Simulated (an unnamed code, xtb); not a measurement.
One start, two levels: [GeI2]+ (intended: bonds Ge1–I2, Ge1–I3), bond Ge1-I3 stretched by 1.4 A.

```xyz
3

Ge     0.7069     0.9703     0.7249
I      1.8019     0.3841    -1.5237
I     -2.5090    -1.3545     0.7987
```
Charge +1, spin multiplicity 2.

With GFN2-xTB in xtb 6.7.1 the first stationary point (minimum) lies 1.05 eV below the start; the intended bonds are there; point group C2v.

**Question.** What does PBE0/def2-TZVP with def2 ECPs, unrestricted as run in the unnamed code give from the same start?

**Answer.** The same connectivity: the first stationary point (minimum) lies 1.16 eV below the start; the intended bonds are there; point group C2v.
Bonds (Å): Ge1–I2 2.445, Ge1–I3 2.445; angles (°): I2–Ge1–I3 122.5. Spin–orbit coupling is left out, which matters for heavy atoms.
GFN2-xTB: This xTB method has no spin polarisation; the multiplicity only sets the occupations.
PBE0: <S²> = 0.76. Bonds are judged by distance (1.2 times the sum of covalent radii, 1.32 for bridging hydrogen, 1.5 where pieces are held stiffly; atoms across a flat four-ring of two O, N, S or halogen bridges, and doubly bridged s-block atoms, are not joined).
